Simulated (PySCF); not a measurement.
Species: C5H16Si2.
Bonds: C1–C2, C2–C3, C2–Si4, Si4–C5, C5–C6, C6–Si7. Hydrogens: H8, H9, H10 on C1; H11 on C2; H12, H13, H14 on C3; H15, H16 on Si4; H17, H18 on C5; H19, H20 on C6; H21, H22, H23 on Si7.

Computed with PySCF at PBE0/pcSseg-1, non-relativistic, on one gas-phase PBE0-D3(BJ)/def2-SVP geometry that isn't relaxed in the solvent. The solvent is an IEF-PCM continuum (Bondi radii, 1.10 Å for H, scaled by 1.2). Specific hydrogen bonds and non-electrostatic terms are outside this model.

Gas phase at PBE0/pcSseg-1: HOMO -7.75 eV, LUMO 0.65 eV, dipole 0.77 D.

Task: What does the continuum do to the energy, the frontier levels and the dipole at PBE0/pcSseg-1 in acetonitrile and dimethylsulfoxide?

Result: 
```json
{"solvent": "acetonitrile", "ε": "35.69", "E(solvent) − E(gas) (kcal/mol)": "-1.27", "polarisation term (kcal/mol)": "-1.44", "distortion of the solute (kcal/mol)": "0.17", "HOMO (eV)": "-7.55", "LUMO (eV)": "0.85", "dipole (D)": "0.98"}
{"solvent": "dimethylsulfoxide", "ε": "46.83", "E(solvent) − E(gas) (kcal/mol)": "-1.29", "polarisation term (kcal/mol)": "-1.46", "distortion of the solute (kcal/mol)": "0.17", "HOMO (eV)": "-7.55", "LUMO (eV)": "0.85", "dipole (D)": "0.98"}
```

The first energy column is the sum of the next two and covers electrostatics alone. From acetonitrile to dimethylsulfoxide the lowering changes by a factor 1.01, Onsager's factor (ε − 1)/(2ε + 1) by 1.01 and ε itself by 1.3.

Task: Which IAO charges (PBE0/pcSseg-1) respond most in acetonitrile (means over atoms taken as equivalent)?

Result: 
| atoms | environment | gas (e) | solvent (e) | change |
| --- | --- | --- | --- | --- |
| H15/H16 | Si–H hydrogen | -0.129 | -0.138 | -0.009 |
| H19/H20 | methylene hydrogen | +0.141 | +0.147 | +0.006 |
| H11 | methine hydrogen | +0.132 | +0.137 | +0.005 |
| Si7 | SiH3 silicon | +0.590 | +0.595 | +0.005 |
| H21/H22/H23 | Si–H hydrogen | -0.118 | -0.124 | -0.006 |
| Si4 | SiH2 silicon | +0.745 | +0.749 | +0.004 |

Shape of the structure used: `[CH3:1][CH:2]([CH3:3])[SiH2:4][CH2:5][CH2:6][SiH3:7]`: C1–C2–Si4–C5 180°, C2–Si4–C5–C6 57°, Si4–C5–C6–Si7 179°.

Run times: 3 timed runs behind this (PBE0/pcSseg-1 NMR shielding; inputs of 23 atoms) needed 66 to 73 s of wall time each, on one thread of Intel Xeon at 2.7 GHz. The hosts were shared, so the times are rough.
